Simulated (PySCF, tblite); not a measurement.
Isomers of C2H11N2Si3 (doublet state). Calculated harmonic vibrations of the isolated species, GFN2-xTB (tblite), most abundant isotopes, no scaling. Against measured fundamentals such values can be off by several per cent, at times by over 20. Modes of hydrogen on silicon can be 10 to 20 % off. One conformer each. Open shells enter through the occupations alone, without spin polarisation, and single modes of such species can be off by tens of per cent.

Electronic energies: B3LYP/pcH-1 single points on the GFN2-xTB geometries (PySCF, gas phase).

| SMILES | electronic energy, lowest = 0 (kcal/mol) |
| --- | --- |
| [CH2][Si]1(C)N[SiH2][SiH2]N1 | 14.6 |
| C[Si]1(C)[N][SiH2][SiH2]N1 | 28.9 |
| C[Si]1(C)N[SiH][SiH2]N1 | 0.0 |

Problem. How do GFN2-xTB zero-point energies change the relative energies?

Solution. 
```csv
SMILES,ZPE (kcal/mol),of it from modes above 1550 cm⁻¹,electronic (kcal/mol),"with ZPE, lowest = 0 (kcal/mol)",lowest mode (cm⁻¹),rings
C[Si]1(C)N[SiH][SiH2]N1,81.3,45.0,0.0,0.0,45,1
[CH2][Si]1(C)N[SiH2][SiH2]N1,77.6,44.2,14.6,10.9,55,1
C[Si]1(C)[N][SiH2][SiH2]N1,79.4,43.8,28.9,27.0,25,1
```

The zero-point energies span 3.7 kcal/mol, from `[CH2][Si]1(C)N[SiH2][SiH2]N1` to `C[Si]1(C)N[SiH][SiH2]N1`. The order is unchanged.

Problem. And how do the electronic energies of GFN2-xTB itself compare?

Solution. `C[Si]1(C)N[SiH][SiH2]N1` 0.0; `[CH2][Si]1(C)N[SiH2][SiH2]N1` 23.2; `C[Si]1(C)[N][SiH2][SiH2]N1` 5.1 kcal/mol, lowest = 0. Against the energies above, taken from the same isomer `C[Si]1(C)N[SiH][SiH2]N1`, the largest difference is 23.8 kcal/mol.

Wall-clock times with 18 atoms in the input: PySCF (3 runs), 2.4 to 3 min each. They ran on one thread of Arm Neoverse V1 or Arm Neoverse V2. The hosts were shared with other jobs.
